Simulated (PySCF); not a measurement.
PySCF input:

```python
from pyscf import gto, scf, dft

mol = gto.M(
    atom='''
    Si   -0.00000000   -0.00000000   -1.14275119
    Cl    0.00000000    0.00000000    0.94108922
    ''',
    basis='def2-tzvpd',
    charge=0,
    spin=1,
    symmetry='C2v',
    verbose=4,
)

mf = dft.UKS(mol, xc='pw6b95').density_fit(auxbasis='def2-universal-jkfit')
mf.grids.level = 3
mf.conv_tol = 1e-9
mf.max_cycle = 100
mf.max_memory = 1500
mf.kernel()
if not mf.converged:
    mf = mf.newton()
    mf.kernel(mf.make_rdm1())
mf.analyze()
```

### Question
Predict the final energy.

### Answer
-750.29860 Eh (PW6B95/def2-TZVPD).
